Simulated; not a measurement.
Reactions of `C[Si]1(O)[BH][AlH]1`.

Isolated molecules relaxed with PBE0-D4/def2-TZVP; ΔE leaves out vibrations. CBS: MP2 limit from def2 TZ/QZ plus the TZ coupled-cluster correction, frozen cores. This one scheme is used for every species, atoms too. Open shells (•) are unrestricted, without spin–orbit coupling. Spin–orbit coupling would lower the free atoms: a little for Al, B, C, O, Si. One conformer a species, not always the lowest. Close contacts that the SMILES don't draw, and that count in the energies: H···Al 1.90 Å in `C[Si]1([SiH3])[BH][AlH]1`.

```csv
reaction,MP2/CBS(def2) (kJ/mol),HF/CBS(def2) (kJ/mol)
`C[Si]1(O)[BH][AlH]1` → `[BH]1C[SiH2][O][AlH]1`,-216,-295
`C[Si]1(O)[BH][AlH]1` + H₂ → `C[SiH]1[BH][AlH]1` + H₂O,91,79
`C[Si]1(O)[BH][AlH]1` → Al• + B• + C• + 6 H• + O• + Si•,3808,2711
`C[Si]1(O)[BH][AlH]1` + SiH₄ → `C[Si]1([SiH3])[BH][AlH]1` + H₂O,54,88
`C[Si]1(O)[BH][AlH]1` → `C[SiH2][B]1[O][AlH]1`,-83,-143
```

(1) Give the CCSD(T)/CBS values in the same order. (An estimate is asked.)

Largest T1 diagnostic: 0.018, for Al•.

Answers

(1) The program gave: -219, 82, 3741, 49, -95 kJ/mol.

Wall-clock times of runs on species here (2 to 13 atoms): PBE0-D4/def2-TZVP relaxation (8 runs), 0.15 to 54 s each; PBE0-D4/def2-TZVP vibrational analysis (6 runs), 0.15 s to 3.8 min each. They ran on 2 to 4 threads of various Arm Neoverse processors (where recorded). Some hosts were shared, so the times are rough. The program was a development build.
